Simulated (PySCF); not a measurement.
Two species compared at the same levels of theory.

First species: C₆H₁₅PSi.
Atom-mapped SMILES: `[CH3:1][CH:2]([CH3:3])[CH:4]1[CH2:5][P:6]([SiH3:7])[CH2:8]1` (hydrogens: H9, H10, H11 on C1; H12 on C2; H13, H14, H15 on C3; H16 on C4; H17, H18 on C5; H19, H20, H21 on Si7; H22, H23 on C8)

Cartesian coordinates in Å at the GFN2-xTB level; atoms count from 1:
```
atom  x, y, z in Å
C1    -2.0286   -1.2983    0.2360
C2    -1.1465   -0.1869   -0.3303
C3    -2.0198    0.8985   -0.9572
C4    -0.2591    0.4036    0.7661
C5     0.7578    1.4576    0.2878
P6     2.1818    0.6203    1.1873
Si7    3.2569   -0.3217   -0.5403
C8     0.7488   -0.5809    1.3893
H9    -2.7154   -0.8927    0.9763
H10   -2.6130   -1.7600   -0.5565
H11   -1.4293   -2.0696    0.7131
H12   -0.4987   -0.6114   -1.1072
H13   -2.7026    1.3071   -0.2148
H14   -1.4139    1.7122   -1.3478
H15   -2.6082    0.4869   -1.7741
H16   -0.9044    0.8258    1.5417
H17    0.5558    2.4712    0.6349
H18    0.8895    1.4824   -0.7938
H19    4.0755   -1.4091   -0.0057
H20    4.0873    0.7124   -1.1562
H21    2.3640   -0.8746   -1.5672
H22    0.8764   -1.4994    0.8164
H23    0.5410   -0.8461    2.4261
```

Second species: C5H10ClFSi.
InChI=1S/C5H10ClFSi/c1-3-8-5(2,6)4-7/h3H,1,4,8H2,2H3/t5-/m1/s1

Levels: PBE0/pcSseg-1 for dipole moment, HOMO energy, LUMO energy and HOMO–LUMO gap; GFN2-xTB for rotational constant A and rotational constant C. Geometries: GFN2-xTB. Each structure is a single optimised conformer of the isolated species, non-relativistic unless stated. Electronic properties by PySCF.

Dipoles, sizes and rotational constants follow the conformer. The torsions of the flexible species, by atom-mapped SMILES:
- `[CH3:1][CH:2]([CH3:3])[CH:4]1[CH2:5][P:6]([SiH3:7])[CH2:8]1`: C1–C2–C4–C5 175°
- `[CH2:1]=[CH:2][SiH2:3][C@@:4]([CH3:5])([Cl:6])[CH2:7][F:8]`: C1–C2–Si3–C4 117°, C2–Si3–C4–C5 -58°, Si3–C4–C7–F8 56°

```
             property   column X   column Y
        dipole moment     1.60 D     1.09 D
          HOMO energy   -6.56 eV   -7.91 eV
          LUMO energy    0.16 eV   -0.55 eV
        HOMO–LUMO gap    6.72 eV    7.36 eV
rotational constant A  2.422 GHz  1.749 GHz
rotational constant C  0.748 GHz  0.799 GHz
```

Q: Which column belongs to which species?

A: Column X is the first species and column Y the second. The first has 23 atoms and 80 electrons, the second 18 and 80.

Q: How does each property change from the first species to the second?

A: dipole moment -0.51 D; HOMO energy -1.35 eV; LUMO energy -0.71 eV; HOMO–LUMO gap +0.64 eV; rotational constant A -0.673 GHz; rotational constant C +0.051 GHz.

On the first: The dipole matches unit charges of opposite sign 0.33 Å apart (1 e·Å = 4.8032 D).

On the second: The dipole matches unit charges of opposite sign 0.23 Å apart (1 e·Å = 4.8032 D).

Of two timed runs behind this (PBE0/pcSseg-1 NMR shielding; inputs of 18 to 23 atoms), the shorter took 33 s of wall time and the longer 55 s, on one thread of Arm Neoverse V1 or Arm Neoverse V2. The hosts were shared, so the times are rough.
